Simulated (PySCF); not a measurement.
H4Al2Cl4N2, singlet, geometry from GFN2-xTB (such geometries of metal compounds can be far from the true shape).

PySCF was given this input:
```python
from pyscf import gto, scf, mp

mol = gto.Mole()
mol.atom = '''
    Al    1.403608   -0.050997   -0.003511
    Al   -1.403457    0.051113    0.020575
    N     0.050925    1.390021    0.042111
    H     0.067377    2.029498   -0.751440
    H     0.079508    1.979804    0.872981
    Cl    2.369817   -0.073365    1.780200
    Cl    2.225934   -0.094072   -1.856412
    N    -0.050006   -1.389312    0.061930
    H    -0.080389   -2.039535   -0.722424
    H    -0.063846   -1.967721    0.901130
    Cl   -2.338028    0.097887    1.820595
    Cl   -2.258372    0.069049   -1.817935
'''
mol.basis = '6-31g'
mol.charge = 0
mol.spin = 0
mol.verbose = 4
mol.build()

mf = scf.RHF(mol)
mf.kernel()

pt = mp.MP2(mf, frozen=32)
pt.kernel()
print('E(MP2) = %.10f' % pt.e_tot)
```

### Question
What does this run give for the SCF-reference Mulliken (on the basis functions themselves) charges in atom order, SCF-reference HOMO energy, SCF-reference dipole moment, number of basis functions, nuclear repulsion energy?

### Answer

```
Item                                                                                                                                                                                                 Result
--------------------------------------------------------------------------------  -------------------------------------------------------------------------------------------------------------------------
SCF-reference Mulliken (on the basis functions themselves) charges in atom order  Al1 1.29, Al2 1.29, N3 -1.33, H4 0.43, H5 0.43, Cl6 -0.40, Cl7 -0.40, N8 -1.33, H9 0.43, H10 0.43, Cl11 -0.40, Cl12 -0.40
SCF-reference HOMO energy                                                                                                                                                                         -12.76 eV
SCF-reference dipole moment                                                                                                                                                                          0.25 D
number of basis functions                                                                                                                                                                               104
nuclear repulsion energy                                                                                                                                                                        922.0319 Eh
```
